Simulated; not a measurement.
Isomers of C₂H₇ClGe, relaxed with PBE0-D4/def2-TZVP; electronic energies, one conformer each and not always the lowest. Functionals use def2-TZVPP; CBS adds triple-zeta CCSD(T) − MP2 to the MP2 limit of def2-TZVPP and def2-QZVPP.

Outer-core shells of Ge are correlated without core-valence functions. Scalar relativity is left out up to krypton. Spin–orbit coupling is left out.

**Question.** Order them by energy at frozen-core CCSD(T)/CBS, lowest first. (An estimate is asked.)
A. `[CH3][GeH2][CH2]Cl`
B. `[CH3][GeH]([CH3])[Cl]`
C. `C[CH](Cl)[GeH3]`
D. `C[CH2][GeH2][Cl]`

**Answer.** B (0.0 kJ/mol), D (47.7 kJ/mol), A (161.2 kJ/mol), C (187.7 kJ/mol).

**Question.** How do MP2/CBS(def2), PBE0-D4, PBE-D4, B3LYP place them (kJ/mol, against `[CH3][GeH]([CH3])[Cl]`)? (An estimate is asked.)

**Answer.** The calculation gave: 
| isomer | MP2/CBS(def2) | PBE0-D4 | PBE-D4 | B3LYP |
| --- | --- | --- | --- | --- |
| `[CH3][GeH2][CH2]Cl` | 166.7 | 162.3 | 156.7 | 162.5 |
| `C[CH2][GeH2][Cl]` | 50.7 | 46.2 | 45.6 | 46.8 |
| `C[CH](Cl)[GeH3]` | 194.2 | 188.9 | 182.3 | 191.1 |

B3LYP here is the variant with VWN-RPA as its local correlation; programs differ in this.

Wall times of runs on species here (11 atoms): PBE-D4/def2-TZVPP single point (4 runs), 2.2 to 3.8 s each; CCSD(T)/def2-TZVPP single point (4 runs), 2.4 to 3.2 min each. They ran on 4 threads of Arm Neoverse V1 or Arm Neoverse V2 (where recorded). Some hosts were shared, and the program was a development build.
